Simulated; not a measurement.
The same path of Cl3HSi + H (6 atoms, charge 0, multiplicity 2) was run twice with different band settings. Lost on the way: H1–Si2. Made: H1–H6.

Theory: UKS PBE0-D4/def2-SVP.

Relaxed end points:

```xyz
6
Properties=species:S:1:pos:R:3
H -0.797 -0.272 0.322
Si 0.377 0.400 -0.268
Cl 1.139 -0.746 -1.781
Cl 1.809 0.669 1.165
Cl -0.174 2.220 -1.017
H -2.354 -2.271 1.580
```

```xyz
6
Properties=species:S:1:pos:R:3
H -1.809 -1.227 1.015
Si 0.351 0.701 -0.405
Cl 0.925 -0.763 -1.736
Cl 1.616 0.664 1.220
Cl 0.481 2.540 -1.323
H -1.563 -1.915 1.230
```

Common settings: movable images 7; climbing image yes; spring 5.0 eV/Å²; start path through a guess of the saddle point; force threshold 0.05 eV/Å; iteration limit 60; end points relaxed.

| run | optimiser | largest step |
| --- | --- | --- |
| 1 | quadratic models (default) | default |
| 2 | fire | 0.02 Å |

(1) What does each run give, and how far can it be trusted?

Results:

(1) Run 1: converged after 11 iterations, highest image 0.081 eV above the first end. A vibrational analysis at the climbing image gives one clearly imaginary mode, 677i cm⁻¹: a first-order saddle point.
Run 2: converged after 54 iterations, highest image 0.090 eV above the first end. The order of the stationary point at the top wasn't checked.

Wall times: PBE0-D4/def2-SVP relaxation (2 runs, 6 atoms), 21 to 26 s each; PBE0-D4/def2-SVP vibrational analysis, 52 s; PBE0-D4/def2-SVP path search (2 runs, 6 atoms), 3.2 to 14 min each. They ran on 2 threads of Arm Neoverse V2. Each time covers all that its run computed. The hosts were shared, and the program was a development build.
